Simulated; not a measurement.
Start from `NC(F)(F)N[SiH3]` and change one atom or group to get `NC(F)(F)[SiH3]`.

PBE0-D4/def2-TZVP geometries, multiplicity 1. Each molecule was computed in one conformer, which needn't be the lowest.

| property | `NC(F)(F)N[SiH3]` |
| --- | --- |
| size of the dipole moment (ωB97M-V/def2-TZVPP) / D | 1.36 |
| HOMO–LUMO gap (B3LYP/def2-TZVPP) / eV | 7.85 |
| HOMO energy (PBE/def2-TZVPP) / eV | -6.48 |
| LUMO energy (ωB97M-V/def2-TZVPP) / eV | 1.93 |
| size of the dipole moment (B3LYP/def2-TZVPP) / D | 1.39 |
| LUMO energy (PBE/def2-TZVPP) / eV | -0.43 |

**Question.** What does the change do to each property? (Estimate.)

**Answer.** The calculation gave: 
```
                                          property  `NC(F)(F)[SiH3]`  shift
size of the dipole moment (ωB97M-V/def2-TZVPP) / D              2.97   1.61
             HOMO–LUMO gap (B3LYP/def2-TZVPP) / eV              7.43  -0.42
                 HOMO energy (PBE/def2-TZVPP) / eV             -6.31   0.17
             LUMO energy (ωB97M-V/def2-TZVPP) / eV              1.74  -0.19
  size of the dipole moment (B3LYP/def2-TZVPP) / D              2.94   1.55
                 LUMO energy (PBE/def2-TZVPP) / eV             -0.62  -0.19
```

With PBE0 the HOMO rises by 0.23 eV and the LUMO falls by 0.22 eV, so the gap narrows by about 0.45 eV. PBE moves the HOMO by 0.17 eV and ωB97M-V by 0.27 eV. Dipoles are sizes alone; their direction can turn.

B3LYP here is the variant with VWN-RPA as its local correlation; programs differ in this.

Positive LUMOs are unbound, so they and the gaps depend on the basis.

Wall-clock times of runs on species here (10 to 12 atoms): PBE0-D4/def2-TZVPP single point (2 runs), 2 to 9.6 s each; B97M-V/def2-TZVPP single point, 7 s; wB97M-V/def2-TZVPP single point (2 runs), 7.5 to 24 s each; PBE0-D4/def2-TZVP relaxation (2 runs), 16 to 92 s each; PBE0-D4/def2-TZVP vibrational analysis, 1.9 min. They ran on 4 threads of Arm Neoverse V2 or Intel Xeon at 2.5 GHz (where recorded). Some hosts were shared with other jobs. The program was a development build.
